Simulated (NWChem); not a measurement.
|  | SMILES | formula | geometry optimised at |
|---|---|---|---|
| A | [SiH3][Si]Cl | Si2H3Cl, singlet | PBE0/def2-SVP |
| B | [NH2][GeH2][Br] | GeNH4Br | B3LYP/6-31G* (spherical d) |
| C | [SiH3][Si]Br | Si2H3Br, singlet | PBE0/def2-SVP |
| D | [GeH2]([F])[NH2] | GeNH4F | B3LYP/6-31G* (spherical d) |

Q: Rank by static isotropic polarisability, lowest first, as NWChem gives it at B3LYP/def2-SVPD. Flexible species stand in one conformer each, which need not be the lowest.

A: D (40.2 bohr³), B (64.9 bohr³), A (79.7 bohr³), C (88.2 bohr³)
